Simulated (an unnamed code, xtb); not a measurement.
Molecule: NO2, charge 0, multiplicity 2. SMILES: [O][N][O]
Geometry from a B3LYP-D3(BJ)/def2-TZVP (unnamed code) optimisation:
```
N
O 1 1.1906
O 1 1.1906 2 134.41
```
Charge 0, spin multiplicity 2.

Harmonic wavenumbers from GFN2-xTB (xtb, at its own minimum), cm⁻¹: 652, 1428, 1930.

Give the harmonic wavenumbers at B3LYP-D3(BJ)/def2-TZVP (unnamed code, finite differences of forces, unscaled).

768, 1394, 1697 cm⁻¹. Zero-point energy 5.5 kcal/mol.

From these and the geometry, give the ideal-gas thermochemistry at 298.15 K and 1 atm (rigid rotor, harmonic oscillator).

Point group C2v, rotational symmetry number 2. Rotational constants 243.8, 13.11, 12.44 GHz. S(trans) 37.40, S(rot) 18.25, S(vib) 0.26, S(elec, spin only) 1.38, S 57.3 cal/(mol K). H(298) - H(0) 2.43 kcal/mol; G - E(el) -9.1 kcal/mol.
